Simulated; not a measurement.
Problem. Valence configurations of Pu+ (all share [Rn]). Calculated with a radial shooting solver on a logarithmic mesh with Libxc functionals: Dirac Kohn-Sham, PBE, spin-unpolarised, spherical densities, finite nucleus; open shells are shared between the two j in proportion to 2j + 1; Fermi nuclear charge, rms radius 5.8948 fm. Order these by energy: 5f6 7s0.5 7p0.5; 5f5 7s2; 5f4 6d2 7s0.5 7p0.5; 5f6 6d0.5 7s0.5; 5f5.5 6d0.5 7s1; 5f6 7p1; 5f6 6d1; 5f4 7s2 7p1; 5f5 6d1 7s1; 5f6 7s1.

Solution. From the lowest, in eV above it: 5f6 7s1 0.000; 5f5 7s2 0.665; 5f5.5 6d0.5 7s1 0.846; 5f6 6d0.5 7s0.5 1.066; 5f6 7s0.5 7p0.5 1.890; 5f6 6d1 2.170; 5f5 6d1 7s1 2.234; 5f6 7p1 3.802; 5f4 6d2 7s0.5 7p0.5 8.980; 5f4 7s2 7p1 9.878. NIST lists [Rn] 5f6 7s1 as the ground configuration; this level of theory agrees among the configurations tried. The energies are those of spherical spin-averaged densities, not of single terms.

Run times: 10 timed runs behind this took 0.2 to 0.24 s of wall time each (median 0.22 s), on one thread (processor not recorded).
